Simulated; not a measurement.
Program: an electronic-structure code.

input.yaml

```yaml
accuracy: low
crystal:
  lattice:
    - [8.46, 0.0, 0.0]
    - [0.0, 12.69, 0.0]
    - [0.0, 0.0, 18.345]
  atoms:
    - { symbol: Na, position: [0.25, 0.16666667, 0.05451078] }
    - { symbol: Na, position: [0.75, 0.16666667, 0.05451078] }
    - { symbol: Na, position: [0.25, 0.5, 0.05451078] }
    - { symbol: Na, position: [0.75, 0.5, 0.05451078] }
    - { symbol: Na, position: [0.25, 0.83333333, 0.05451078] }
    - { symbol: Na, position: [0.75, 0.83333333, 0.05451078] }
    - { symbol: Na, position: [0.07233215, 0.02051685, 0.19806979] }
    - { symbol: Na, position: [0.45568047, -0.00457419, 0.15844042] }
    - { symbol: Na, position: [0.00408633, 0.3320889, 0.17088411] }
    - { symbol: Na, position: [0.60413816, 0.32404735, 0.28744769] }
    - { symbol: Na, position: [0.08456596, 0.64365022, 0.17330488] }
    - { symbol: Na, position: [0.47069294, 0.58342391, 0.18202392] }
    - { symbol: Na, position: [0.10030579, 0.19810739, 0.5865607] }
    - { symbol: Na, position: [0.69135895, 0.18860432, 0.53864094] }
    - { symbol: Na, position: [-0.51289611, 0.58998083, 0.41115352] }
    - { symbol: Na, position: [-0.22153422, 0.39293433, 0.42730006] }
    - { symbol: Na, position: [0.26273395, 0.75310611, 0.48782718] }
    - { symbol: Na, position: [0.58889738, 0.67914757, 0.62159511] }
    - { symbol: Na, position: [-0.24773805, 0.26199249, 0.72450205] }
    - { symbol: Na, position: [0.54251569, -0.02333104, 0.60962714] }
    - { symbol: Na, position: [-0.18256255, 0.43502557, 0.59814923] }
    - { symbol: Na, position: [0.38808474, 0.35568396, 0.69431023] }
    - { symbol: Na, position: [-0.8156945, 0.48071081, 0.50266004] }
    - { symbol: Na, position: [-0.07095628, 0.90750987, 0.51811536] }
basis:
  ecutwfc: 420.0
kpoints:
  mp_grid: { grid: [2, 1, 1] }
hamiltonian:
  xc: pbesol
scf:
  occupations: { method: fermi_dirac, width: 0.15 }
  lower_state_search: "off"
  max_iter: 64
md:
  timestep: 2
  n_steps: 25
  ensemble: nvt_nose_hoover
  temperature: 1800.0
  initial_velocities: maxwell_boltzmann
  seed: 850176
  nose_hoover: { tau: 200.0, chain_length: 5 }
  constraints: [{ sites: [0, 1, 2, 3, 4, 5] }]
  masses: [{ species: Na, mass: 0.0 }]
```

Command:

```bash
$ dft run input.yaml --threads 4 --pin off --max-ram 10240MiB --backend cpu --events-out ev --progress --plain --runs-dir out
```

Task: What does the program answer?

Result: The input was rejected before any iteration.

```
Error: invalid value for `md.masses[].mass`: must be finite and > 0; got 0 u
```

Cost: the PBEsol dynamics run behind this (24 atoms in its input) lasted 0.03 s of wall time on 4 threads of AMD EPYC 9R14 (Zen 4). The host was shared with other jobs. The program was a development build.
